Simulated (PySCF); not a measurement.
Calculation: PBE-D3(BJ)/def2-TZVP // B3LYP-D3(BJ)/def2-SVP run with PySCF 2.14.0. Isolated molecules, 0 K electronic values unless said otherwise. One relaxed conformer stands for a flexible species; it need not be the lowest. 

Reference species: [In(CH3)3(O(CH3)2)] (neutral, multiplicity 1).

```json
{
  "S1 oscillator strength": "0.003",
  "HOMO": "-5.38 eV"
}
```

Changed species: [In(CH3)3(CH3CN)] (adduct with CH3CN; the reference has adduct with O(CH3)2).

Q: Give the shifts of the S1 oscillator strength and HOMO.

A: the S1 oscillator strength stays essentially unchanged; the HOMO rises by 0.26 eV, to -5.12 eV.
